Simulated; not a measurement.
Species: HBFS, SMILES `F[B-]S` (charge -1, multiplicity 3).

**Question.** Give a relaxed geometry from B3LYP-D3(BJ)/def2-TZVPD run with an electronic-structure code.

**Answer.** One answer among several that fit: the end point of this relaxation (other conformers can exist; outside a Z-matrix the atoms follow the SMILES, hydrogens last).
Bonds (Å): F1–B2 1.387, B2–S3 1.809, S3–H4 1.428. Bond angles (°): F1–B2–S3 125.6, B2–S3–H4 108.4.
This triplet structure is not planar: H4 lies out of the F1–B2–S3 plane. Coordinates (Å): F1 (-1.807, -0.450, 0.082), B2 (-0.781, 0.415, -0.270), S3 (0.868, 0.448, 0.472), H4 (1.720, -0.413, -0.284).
